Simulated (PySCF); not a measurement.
Ranking problems on computed properties.

All species are isolated and taken at one optimised geometry (atoms past krypton carry core potentials, spin–orbit coupling is left out). Electronic properties by PySCF.

Dipoles, sizes and rotational constants follow the conformer. The torsions of the flexible species, by atom-mapped SMILES:
- `[CH3:1][C@@H:2]([O:3][SiH3:4])[C:5]([F:6])([F:7])[F:8]`: C1–C2–O3–Si4 -157°, C1–C2–C5–F6 -59°
- `[CH3:1][P:2]([PH2:3])[CH2:4][CH2:5][PH2:6]`: C1–P2–C4–C5 -76°, P2–C4–C5–P6 -177°, H–P3–P2–C1 175°, H–P3–P2–C1 83°, H–P6–C5–C4 47°, H–P6–C5–C4 -47°
- `[CH3:1][SiH2:2][O:3][CH2:4][C:5]([F:6])([F:7])[F:8]`: C1–Si2–O3–C4 -179°, Si2–O3–C4–C5 -179°, O3–C4–C5–F6 61°
- `[CH3:1][CH:2]([CH3:3])[P+:4]([CH3:5])([CH3:6])[GaH3-:7]`: C1–C2–P4–C5 -64°
- `[CH3:1][O:2][SiH:3]([O:4][CH3:5])[CH:6]1[CH2:7][CH2:8]1`: C1–O2–Si3–O4 -54°, O2–Si3–O4–C5 164°, O2–Si3–C6–C7 -32°

Problem. Rank by electronic spatial extent ⟨r²⟩ about the centre of nuclear charge, lowest first (CAM-B3LYP/def2-SVPD at PBE0-D3(BJ)/def2-SVP geometries).
A. `CC(C)[P+](C)(C)[GaH3-]`
B. `[C@@H](C(F)(F)F)(O[SiH3])C`
C. `BrCBr`
D. `C[SiH2]OCC(F)(F)F`
E. `PP(C)CCP`

Solution. C (792 bohr²), B (1186 bohr²), D (1585 bohr²), A (1667 bohr²), E (1746 bohr²).

Problem. By how much do the two ends of that ranking differ?

Solution. By 954 bohr², between `CP(P)CCP` and `BrCBr`.

Problem. Rank by smallest rotational constant, lowest first (PBE0-D3(BJ)/def2-SVP).
A. `CP(P)CCP`
B. `CO[SiH](OC)C1CC1`
C. `CC(C)[P+](C)(C)[GaH3-]`
D. `BrCBr`
E. `C[SiH2]OCC(F)(F)F`
F. `C[C@@H](O[SiH3])C(F)(F)F`

Solution. A (0.633 GHz), E (0.708 GHz), C (0.831 GHz), B (0.922 GHz), F (1.016 GHz), D (1.180 GHz).

Problem. Give the two extremes of that set in cm⁻¹.

Solution. `CP(P)CCP`: 0.0211 cm⁻¹; `BrCBr`: 0.0394 cm⁻¹.

Problem. Rank by dipole moment, highest first (CAM-B3LYP/def2-SVPD at PBE0-D3(BJ)/def2-SVP geometries).
A. `CP(P)CCP`
B. `BrCBr`
C. `C[C@@H](O[SiH3])C(F)(F)F`
D. `CC(C)[P+](C)(C)[GaH3-]`
E. `C(F)(CO[SiH2]C)(F)F`
F. `[H][In]([H])([H])<-[Sb]([CH3])([CH3])[CH3]`

Solution. D (5.83 D), F (4.75 D), E (2.86 D), C (1.93 D), B (1.47 D), A (0.72 D).

Problem. Rank by static isotropic polarisability, lowest first (CAM-B3LYP/def2-SVPD at PBE0-D3(BJ)/def2-SVP geometries).
A. `CC(C)[P+](C)(C)[GaH3-]`
B. `[H][In]([H])([H])<-[Sb]([CH3])([CH3])[CH3]`
C. `CP(P)CCP`
D. `C[SiH2]OCC(F)(F)F`
E. `BrCBr`

Solution. E (57.2 au), D (70.2 au), C (121.4 au), A (123.2 au), B (130.0 au).

Problem. By how much do the two ends of that ranking differ?

Solution. By 72.8 au, between `[H][In]([H])([H])<-[Sb]([CH3])([CH3])[CH3]` and `BrCBr`.

Problem. Rank by HOMO–LUMO gap, lowest first (CAM-B3LYP/def2-SVPD at PBE0-D3(BJ)/def2-SVP geometries).
A. `[H][In]([H])([H])<-[Sb]([CH3])([CH3])[CH3]`
B. `BrCBr`
C. `C[SiH2]OCC(F)(F)F`
D. `CP(P)CCP`
E. `CC(C)[P+](C)(C)[GaH3-]`

Solution. D (8.39 eV), A (9.06 eV), B (9.40 eV), E (9.53 eV), C (11.11 eV).

Problem. Give the two extremes of that set in kcal/mol.

Solution. `CP(P)CCP`: 194 kcal/mol; `C[SiH2]OCC(F)(F)F`: 256 kcal/mol.

Problem. Rank by lowest triplet excitation (Tamm–Dancoff), lowest first (TDA CAM-B3LYP/def2-SVPD at PBE0-D3(BJ)/def2-SVP geometries).
A. `BrCBr`
B. `[H][In]([H])([H])<-[Sb]([CH3])([CH3])[CH3]`
C. `C(O[SiH2]C)C(F)(F)F`
D. `CP(P)CCP`
E. `CC(C)[P+](C)(C)[GaH3-]`

Solution. D (4.27 eV), A (5.08 eV), B (5.36 eV), E (6.47 eV), C (7.19 eV).

Problem. By how much do the two ends of that ranking differ?

Solution. By 2.92 eV, between `C[SiH2]OCC(F)(F)F` and `CP(P)CCP`.

Wall-clock times with 5 to 23 atoms in the input: PBE0-D3(BJ)/def2-SVP geometry optimisation (6 runs), 16 s to 5.1 min each; TDDFT CAM-B3LYP/def2-SVPD (6 runs), 37 s to 9.2 min each. They ran on one thread of various Arm Neoverse and Intel Xeon processors (where recorded). Each time covers all that its run computed. Some hosts were shared with other jobs, which can slow a run.
